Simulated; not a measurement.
Molecule: CH7ClOSi2, charge 0, multiplicity 1. 
Structure (B3LYP-D3(BJ)/def2-TZVP minimum search):
SMILES: [SiH3]O[SiH](C)Cl
```xyz
12

Si     0.5899     0.0014    -0.7186
C      2.1473    -0.9930    -0.6185
Cl     0.8006     1.7248     0.4194
O     -0.6605    -0.8608    -0.1335
Si    -2.1093    -0.7867     0.6420
H      0.2816     0.4469    -2.0904
H      2.0455    -1.9118    -1.2002
H      2.9923    -0.4259    -1.0127
H      2.3654    -1.2619     0.4163
H     -2.9968     0.1920    -0.0260
H     -1.9090    -0.3891     2.0523
H     -2.7155    -2.1331     0.5817
```

Dipole moments at this geometry, in debye (magnitudes).

| level | program | dipole (D) |
|---|---|---|
| PBE/def2-TZVPD | unnamed code | 1.49 |
| HSE06/def2-TZVPD | unnamed code | [?] |
| CAM-B3LYP/def2-TZVPD | unnamed code | 1.50 |
| wB97X-V/def2-TZVPD | unnamed code | 1.51 |
| CCSD(T)/aug-cc-pV(D+d)Z | unnamed code | [?] |

**Question.** Some entries are withheld; supply them.

**Answer.** 
- HSE06/def2-TZVPD, dipole (D): 1.51
- CCSD(T)/aug-cc-pV(D+d)Z, dipole (D): 1.47
